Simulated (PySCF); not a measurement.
The aim was a calculation of H5AlAs2 (SMILES [AsH2][AlH][AsH2]), singlet, at a GFN2-xTB geometry (such geometries of metal compounds can be far from the true shape) with CASSCF(6,7)/STO-3G in PySCF.

PySCF was given this input:
```python
from pyscf import gto, scf, mcscf
import numpy

mol = gto.Mole()
mol.atom = '''
    Al    0.73123408    0.00221292   -0.47445999
    As    0.31023661   -2.04918325    0.73709430
    H    -1.05650254   -1.83255527    0.08686553
    H    -0.11681347   -1.03763712    1.80002354
    As   -0.63974296    1.99048112   -0.56926166
    H     0.69443373    2.62821937   -0.89869651
    H    -0.24525041    2.03209797    0.90664681
    H     2.09179953    0.11827756   -1.26533691
'''
mol.basis = 'sto-3g'
mol.verbose = 3
mol.build()

mf = scf.RHF(mol)
mf.kernel()
mc = mcscf.CASSCF(mf, 51, 6)
mc.fix_spin_(ss=0.0)
mc.kernel()
occ = numpy.linalg.eigvalsh(mc.fcisolver.make_rdm1(mc.ci, mc.ncas, mc.nelecas))[::-1]
ss = mc.fcisolver.spin_square(mc.ci, mc.ncas, mc.nelecas)[0]
print('natural occupations', occ.round(4), ' <S^2>', round(ss, 4))
```

The log (banner, timings and long lists left out):

```
converged SCF energy = -4660.50670717824
Traceback (most recent call last):
  File "input.py", line 23, in <module>
  File "site-packages/pyscf/mcscf/mc1step.py", line 870, in kernel
  File "site-packages/pyscf/mcscf/casci.py", line 878, in check_sanity
AssertionError
```

Q: Why isn't this the intended calculation, and what should change?

A: The active space reaches past the basis. The run stops with an error: `AssertionError`. Mend: 7 orbitals.
```diff
 mf.kernel()
-mc = mcscf.CASSCF(mf, 51, 6)
+mc = mcscf.CASSCF(mf, 7, 6)
 mc.fix_spin_(ss=0.0)
```
The mended run converges to -4660.55190 Eh.
